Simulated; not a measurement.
Relaxation of Ge3H7 (intended: SMILES [GeH3][GeH][GeH3]; torsions set: Ge1-Ge2-Ge3-H8 = 60 deg, H4-Ge1-Ge2-Ge3 = -60 deg). Method: PBE0/def2-TZVP, unrestricted.

Input:
```yaml
crystal:
  periodic: [false, false, false]
  atoms:
    - { symbol: Ge, position_ang: [0.739, 0.8841, 1.6527] }
    - { symbol: Ge, position_ang: [-1.2363, 0.3818, 0.2836] }
    - { symbol: Ge, position_ang: [-0.6224, -1.2173, -1.4807] }
    - { symbol: H, position_ang: [1.385, -0.2881, 2.3615] }
    - { symbol: H, position_ang: [0.4893, 1.8799, 2.7633] }
    - { symbol: H, position_ang: [1.883, 1.5078, 0.8928] }
    - { symbol: H, position_ang: [-1.2358, 1.6957, -0.601] }
    - { symbol: H, position_ang: [-0.0857, -2.554, -1.028] }
    - { symbol: H, position_ang: [0.4457, -0.7184, -2.4311] }
    - { symbol: H, position_ang: [-1.7618, -1.5718, -2.4132] }
basis:
  gaussian: { orbitals: def2-TZVP }
hamiltonian:
  xc: pbe0
magnetization:
  spin_polarized: true
  initial_magnetization: 1
relax:
  f_tol: 0.004
  max_steps: 150
  escape_saddle: false
```

Output:

```
[...]
integrals: 0.22 GiB planned
1402 factors; integrals over basis functions are off by at most 2.8e-4 eV
mean field: 2.35 GiB planned
mean field evaluation 1: about -169645.1923 eV, gradient 1.9e1 eV
mean field evaluation 2: about -169645.4360 eV, gradient 1.9e1 eV
mean field evaluation 4: about -169646.2333 eV, gradient 8.1e-1 eV
mean field evaluation 8: about -169646.2546 eV, gradient 3.5e-2 eV
mean field evaluation 16: about -169646.2546 eV, gradient 2.4e-5 eV
mean field -169646.25463359 eV, -6234.3848674232 hartree, gradient 2.4e-5 eV, S^2 0.753429; 0 other end points of the search recorded, 0 dependent functions left out
the calculation of the forces begins
reference -169646.25466967 eV, -6234.3848687488 hartree; 52, 51 occupied and 134, 135 virtual orbitals, 1402 factors
relax step   1: F+E_penalty+E_count = -169646.25463359 eV  Δ(F+E_penalty+E_count) = +0.000e0 eV  max|allowed force component| = 9.076e-1 eV/Å  Δτ_max = 0.0000 Å  (30 SCF iters, accepted)
these checks for a lower state are left out or cut short: starts, cluster_reference, orbital_swaps, neighbouring_geometries, increment
integrals: 0.22 GiB planned
1402 factors; integrals over basis functions are off by at most 2.7e-4 eV
mean field: 2.36 GiB planned
mean field -169646.52564957 eV, -6234.3948270764 hartree, gradient 2.1e-5 eV, S^2 0.753569; 0 other end points of the search recorded, 0 dependent functions left out
the calculation of the forces begins
reference -169646.52568633 eV, -6234.3948284274 hartree; 52, 51 occupied and 134, 135 virtual orbitals, 1402 factors
relax step   2: F+E_penalty+E_count = -169646.52564957 eV  Δ(F+E_penalty+E_count) = -2.710e-1 eV  max|allowed force component| = 3.270e-1 eV/Å  Δτ_max = 0.1974 Å  (31 SCF iters, accepted)
these checks for a lower state are left out or cut short: starts, cluster_reference, orbital_swaps, neighbouring_geometries, increment
integrals: 0.22 GiB planned
1402 factors; integrals over basis functions are off by at most 2.8e-4 eV
mean field: 2.36 GiB planned
mean field -169646.58664818 eV, -6234.3970687340 hartree, gradient 2.4e-5 eV, S^2 0.753750; 0 other end points of the search recorded, 0 dependent functions left out
the calculation of the forces begins
reference -169646.58668525 eV, -6234.3970700964 hartree; 52, 51 occupied and 134, 135 virtual orbitals, 1402 factors
relax step   3: F+E_penalty+E_count = -169646.58664818 eV  Δ(F+E_penalty+E_count) = -6.100e-2 eV  max|allowed force component| = 1.093e-1 eV/Å  Δτ_max = 0.2000 Å  (31 SCF iters, accepted)
these checks for a lower state are left out or cut short: starts, cluster_reference, orbital_swaps, neighbouring_geometries, increment
integrals: 0.22 GiB planned
1402 factors; integrals over basis functions are off by at most 2.8e-4 eV
mean field: 2.36 GiB planned
mean field evaluation 32: about -169646.5567 eV, gradient 1.8e0 eV
mean field -169646.59319830 eV, -6234.3973094467 hartree, gradient 2.0e-5 eV, S^2 0.753785; 0 other end points of the search recorded, 0 dependent functions left out
the calculation of the forces begins
reference -169646.59323537 eV, -6234.3973108089 hartree; 52, 51 occupied and 134, 135 virtual orbitals, 1402 factors
relax step   4: F+E_penalty+E_count = -169646.59319830 eV  Δ(F+E_penalty+E_count) = -6.550e-3 eV  max|allowed force component| = 1.376e-2 eV/Å  Δτ_max = 0.0669 Å  (32 SCF iters, accepted)
these checks for a lower state are left out or cut short: starts, cluster_reference, orbital_swaps, neighbouring_geometries, increment
integrals: 0.22 GiB planned
1402 factors; integrals over basis functions are off by at most 2.8e-4 eV
mean field: 2.36 GiB planned
mean field -169646.59350093 eV, -6234.3973205682 hartree, gradient 2.7e-5 eV, S^2 0.753797; 0 other end points of the search recorded, 0 dependent functions left out
the calculation of the forces begins
reference -169646.59353802 eV, -6234.3973219310 hartree; 52, 51 occupied and 134, 135 virtual orbitals, 1402 factors
relax step   5: F+E_penalty+E_count = -169646.59350093 eV  Δ(F+E_penalty+E_count) = -3.026e-4 eV  max|allowed force component| = 7.487e-3 eV/Å  Δτ_max = 0.0242 Å  (26 SCF iters, accepted)
these checks for a lower state are left out or cut short: starts, cluster_reference, orbital_swaps, neighbouring_geometries, increment
integrals: 0.22 GiB planned
1402 factors; integrals over basis functions are off by at most 2.8e-4 eV
mean field: 2.35 GiB planned
mean field -169646.59350683 eV, -6234.3973207850 hartree, gradient 1.8e-5 eV, S^2 0.753804; 0 other end points of the search recorded, 0 dependent functions left out
the calculation of the forces begins
reference -169646.59354394 eV, -6234.3973221485 hartree; 52, 51 occupied and 134, 135 virtual orbitals, 1402 factors
relax step   6: F+E_penalty+E_count = -169646.59350683 eV  Δ(F+E_penalty+E_count) = -5.898e-6 eV  max|allowed force component| = 1.677e-2 eV/Å  Δτ_max = 0.0161 Å  (27 SCF iters, accepted)
these checks for a lower state are left out or cut short: starts, cluster_reference, orbital_swaps, neighbouring_geometries, increment
integrals: 0.22 GiB planned
1402 factors; integrals over basis functions are off by at most 2.8e-4 eV
mean field: 2.36 GiB planned
mean field -169646.59356295 eV, -6234.3973228471 hartree, gradient 1.5e-5 eV, S^2 0.753805; 0 other end points of the search recorded, 0 dependent functions left out
the calculation of the forces begins
reference -169646.59360005 eV, -6234.3973242106 hartree; 52, 51 occupied and 134, 135 virtual orbitals, 1402 factors
relax step   7: F+E_penalty+E_count = -169646.59356295 eV  Δ(F+E_penalty+E_count) = -5.611e-5 eV  max|allowed force component| = 3.627e-3 eV/Å  Δτ_max = 0.0034 Å  (25 SCF iters, accepted)
integrals: 0.22 GiB planned
1402 factors; integrals over basis functions are off by at most 2.8e-4 eV
mean field: 2.36 GiB planned
mean field evaluation 64: about -169646.5927 eV, gradient 5.3e-1 eV
mean field -169646.59356295 eV, -6234.3973228471 hartree, gradient 1.5e-5 eV, S^2 0.753805; 1 other end points of the search recorded, 0 dependent functions left out
the calculation of the forces begins
reference -169646.59360005 eV, -6234.3973242106 hartree; 52, 51 occupied and 134, 135 virtual orbitals, 1402 factors
Total energy: -169646.59360005 eV, -6234.3973242106 hartree
Atom 0 at     0.834285     0.909104     1.663760 Å, force     0.002914     0.001877     0.002393 eV/Å
Atom 1 at    -0.988008     0.437663     0.136384 Å, force    -0.000030     0.001123    -0.000844 eV/Å
Atom 2 at    -0.564248    -1.244198    -1.557034 Å, force     0.000330    -0.002061    -0.003627 eV/Å
Atom 3 at     1.295783    -0.400535     2.322940 Å, force    -0.000858    -0.000360    -0.001611 eV/Å
Atom 4 at     0.355719     1.876832     2.758257 Å, force     0.001055     0.000570     0.001179 eV/Å
Atom 5 at     2.037277     1.544100     0.939027 Å, force    -0.002524    -0.000784     0.000633 eV/Å
Atom 6 at    -1.540101     1.738649    -0.493712 Å, force     0.000806    -0.000676     0.000174 eV/Å
Atom 7 at    -0.096666    -2.541524    -0.878103 Å, force     0.000382     0.001381     0.001106 eV/Å
Atom 8 at     0.522562    -0.791908    -2.551993 Å, force    -0.002081     0.000030     0.001861 eV/Å
Atom 9 at    -1.856603    -1.528482    -2.339626 Å, force     0.000005    -0.001100    -0.001264 eV/Å
Dipole moment:     0.010777    -0.005888    -0.000727 e Å
```

Vibrations at the relaxed geometry, end of the output:

```
Atom 1 at    -0.988008     0.437663     0.136384 Å, force     0.000077     0.001186    -0.000925 eV/Å
Atom 2 at    -0.564248    -1.244198    -1.557034 Å, force     0.000207    -0.002045    -0.003682 eV/Å
Atom 3 at     1.295783    -0.400535     2.322940 Å, force    -0.000854    -0.000422    -0.001640 eV/Å
Atom 4 at     0.355719     1.876832     2.758257 Å, force     0.001064     0.000519     0.001163 eV/Å
Atom 5 at     2.037277     1.544100     0.939027 Å, force    -0.002502    -0.000765     0.000656 eV/Å
Atom 6 at    -1.540101     1.738649    -0.493712 Å, force     0.000794    -0.000708     0.000199 eV/Å
Atom 7 at    -0.096666    -2.541524    -0.878103 Å, force     0.000420     0.001372     0.001160 eV/Å
Atom 8 at     0.522562    -0.791909    -2.551993 Å, force    -0.002082     0.000011     0.001830 eV/Å
Atom 9 at    -1.856603    -1.528482    -2.339626 Å, force     0.000038    -0.001117    -0.001223 eV/Å
Dipole moment:     0.010776    -0.005885    -0.000729 e Å
Vibrations: 59.97 60.57 60.98 224.67 292.21 316.12 410.09 433.33 489.43 511.41 645.79 780.66 808.81 874.55 876.35 878.09 880.08 2091.41 2121.53 2125.70 2148.37 2150.82 2155.88 2158.56 cm⁻¹, zero-point energy 1.460248 eV
```

Outcome: the intended bonds are there; minimum. <S²> = 0.75. Bonds are judged by distance (1.2 times the sum of covalent radii, 1.32 for bridging hydrogen, 1.5 where pieces are held stiffly; atoms across a flat four-ring of two O, N, S or halogen bridges, and doubly bridged s-block atoms, are not joined).
